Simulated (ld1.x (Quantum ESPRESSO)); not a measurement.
# iron (Fe): PAW pseudisation with LDA (PZ), non-relativistic reference atom.

* Element: Fe
* Generator: ld1.x (Quantum ESPRESSO) 7.5
* Type: PAW
* Functional: LDA (PZ)
* Relativity: non-relativistic
* Frozen core: [Ne]
* Valence charge: 16
* Reference configuration: 3s2 3p6 3d6 4s2 4p0
* Partial waves: 3s (bound): rcut 1.10, rcutus 1.20 bohr; 4s (bound): rcut 1.10, rcutus 1.20 bohr; 3p (bound): rcut 1.20, rcutus 1.58 bohr; 4p (bound, empty): rcut 1.20, rcutus 1.58 bohr; 3d (bound): rcut 1.85, rcutus 1.95 bohr; 3d channel at 0.95 Ry: rcut 1.85, rcutus 1.95 bohr
* Local potential: all-electron potential smoothed inside 0.95 bohr (lloc = -1)
* Core correction: Bessel-smoothed model core, default radius (core density twice the valence density)
* Augmentation charge: BESSEL, radius 1.20 bohr

All-electron outer shells of the reference configuration (LDA (PZ), non-relativistic, ld1.x):

| shell | level (eV) | outermost node (bohr) | outermost maximum (bohr) |
| --- | --- | --- | --- |
| 2p | -695.31 | – | 0.18 |
| 3s | -91.44 | 0.33 | 0.71 |
| 3p | -59.52 | 0.30 | 0.72 |
| 3d | -8.02 | – | 0.71 |
| 4s | -5.39 | 1.02 | 2.41 |
| 4p | -1.46 | 1.11 | 3.29 |

Calculated quality:

| Item | Value |
| --- | --- |
| Configuration tests | test run stopped at test 4 of 9 (negative rho), 1 before it not solved; not counted: 3s2 3p6 3d5 4s0 4p0 (solver errors, printed error -2249 eV) |
| Lowest eigenvalue of the overlap operator | -1.24 (p channel); it is negative, so in a basis up to 400 Ry S is not positive definite and the file is unfit for use |

The ghost test of this file was not conclusive. Its overlap operator is not positive definite in a basis up to 400 Ry (lowest eigenvalue p -1.24, d -0.79), so the file is unfit for use: the generalised eigenproblem breaks down once the basis is large enough, and its test numbers describe a broken file.

Generation and tests took about 1.5 s on one core of a shared server CPU.
